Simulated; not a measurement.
`NB1[SiH2]B1F` + H₂ → `NB1B[SiH2]1` + H–F at 600 K and 1 bar (hydrogenolysis of a B–F bond).

Computed with an electronic-structure code on PBE0-D4/def2-TZVP structures; ΔE is electronic, products minus reactants. CCSD(T)/CBS is the MP2 limit (def2-TZVPP, def2-QZVPP) plus CCSD(T) − MP2 in def2-TZVPP, frozen cores. This one scheme is used for every species. Each species was taken in one conformer, which may not be the lowest.

```
       species  CCSD(T)/CBS energy (Eh)  H − E (kJ/mol)  S (J/(mol·K))
`NB1[SiH2]B1F`               -495.56818           198.4          424.0
            H₂                 -1.17544            43.9          150.8
 `NB1B[SiH2]1`               -396.33626           208.6          403.2
           H–F               -100.39570            42.3          194.0
```

H − E and S are ideal-gas, rigid-rotor, harmonic terms from PBE0-D4/def2-TZVP, for one conformer and one mirror image of each species. The MP2-based limit puts H₂ 0.8 mEh under its directly extrapolated value; such offsets cancel only in part. 1 Eh = 2625.50 kJ/mol, R = 8.31446 J/(mol·K).

**Question.** By hand: ΔE, ΔH, ΔS and ΔG.

**Answer.** ΔE = (-396.33626) + (-100.39570) − (-495.56818) − (-1.17544) = 0.01166 Eh = 30.6 kJ/mol. Δ(H − E) = 208.6 + 42.3 − 198.4 − 43.9 = 8.6, so ΔH = 39.2 kJ/mol. ΔS = 403.2 + 194.0 − 424.0 − 150.8 = 22.4 J/(mol·K). ΔG = 39.2 − 600 × (22.4)/1000 = 25.8 kJ/mol.

**Question.** By hand: the equilibrium constant, and the temperature at which ΔG would vanish if ΔH and ΔS stayed fixed.

**Answer.** log₁₀ K = −ΔG/(RT ln 10) = -2.2. ΔG = 0 at ΔH/ΔS = 1750 K.

TΔS isn't small against ΔH here. A doubt of 5 kJ/mol in ΔE shifts log₁₀ K by 0.4 here. Other conformers and mirror images would add mixing entropy, several J/(mol·K) or more a flexible species. These are equilibria of isolated gas molecules and say nothing of rates. Largest T1 diagnostic: 0.016 (customary marks: 0.02 for closed shells, 0.045 for open ones).

Wall times of runs on species here (2 to 9 atoms): CCSD(T)/def2-QZVPP single point (2 runs), 0.15 to 0.75 s each; PBE0-D4/def2-TZVPP single point (4 runs), 0.05 to 3.1 s each; PBE0-D4/def2-TZVP relaxation (4 runs), 0.15 to 48 s each; MP2/def2-QZVPP single point (2 runs), 18 to 21 s each; CCSD(T)/def2-TZVPP single point (4 runs), 0.1 to 90 s each; PBE0-D4/def2-TZVP vibrational analysis (4 runs), 0.15 s to 2.1 min each. They ran on 2 threads of AMD EPYC 7R43 or Arm Neoverse V2 (where recorded). Some hosts were shared with other jobs. The program was a development build.
